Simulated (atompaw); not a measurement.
**PBE PAW (atompaw) dataset for arsenic, scalar-relativistic all-electron reference.**

| Property | Result |
| --- | --- |
| Element | arsenic |
| Generator | atompaw 4.2.0.5 |
| Type | PAW |
| Functional | PBE |
| Relativity | scalar-relativistic |
| Frozen core | [Ar] 3d10 |
| Valence charge | 5 |
| Reference configuration | 4s2 4p3 |
| Partial waves | 4s (bound); 4s channel at -0.7 Ry; 4p (bound); 4p channel at 0.05 Ry |
| Local potential | troulliermartins scheme with l = 2 at -0.5 Ry, radius 1.20 bohr |
| Core correction | smooth core density matched at 1.55 bohr |
| Augmentation charge | sinc compensation charge, radius 1.25 bohr; PAW radius 1.65 bohr; waves and projectors: bloechl |

All-electron outer shells of the reference configuration (PBE, scalar-relativistic, ld1.x):

```csv
shell,level (eV),outermost node (bohr),outermost maximum (bohr)
3p,-133.68,0.22,0.52
3d,-40.65,–,0.47
4s,-14.49,0.73,1.61
4p,-5.19,0.78,2.00
```

Problem. Does this generation succeed?

Solution. No. atompaw 4.2.0.5 stopped with "atompaw: terminating projector 1149": the iteration for the Blöchl projector did not settle.

The atompaw run behind this lasted 9.4 s of wall time on one thread (processor not recorded).
